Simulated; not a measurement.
All-electron atom: Tc IV in [Ar] 3d10 4s1.75 4p6 4d4 5s0.25 (fractional occupations, a model configuration). All-electron calculation, scalar-relativistic Kohn-Sham, LDA (Slater exchange, Perdew-Wang correlation), spin-polarised, spherical densities, finite nucleus; open shells are filled with parallel spins first (spin-orbit coupling, left out, can overturn this in heavy ions); Fermi nuclear charge, rms radius 4.4112 fm. Program: a radial shooting solver on a logarithmic mesh with Libxc functionals.

Unscreened Slater integrals over Kohn-Sham orbitals (hartree). They are taken over the spin-up orbitals.

integral      value
F0(5s,5s)   0.35401
F0(5s,4d)   0.41834
G2(5s,4d)  0.080841
F0(5s,4p)   0.43674
G1(5s,4p)  0.036733
F0(5s,4s)   0.44217
G0(5s,4s)  0.024362
F0(4d,4d)   0.60524
F2(4d,4d)   0.30641
F4(4d,4d)   0.20138
F0(4d,4p)   0.67614
F2(4d,4p)   0.33463
G1(4d,4p)   0.41884
G3(4d,4p)   0.25639
F0(4d,4s)   0.69809
G2(4d,4s)   0.30433
F0(4p,4p)   0.78065
F2(4p,4p)   0.41058
F0(4p,4s)   0.81577
G1(4p,4s)   0.55360
F0(4s,4s)   0.85684

Derived for the open shells (J is the average intra-shell exchange parameter used in DFT+U). 4d: Racah B = F2/49 - 5 F4/441 = 0.003970 hartree, C = 35 F4/441 = 0.01598 hartree, C/B = 4.03, F4/F2 = 0.657, J = (F2 + F4)/14 = 0.03627 hartree.

Run time: the calculation behind this took 0.18 s on one thread of Arm Neoverse V2. The host was shared with other jobs, which can slow a run.
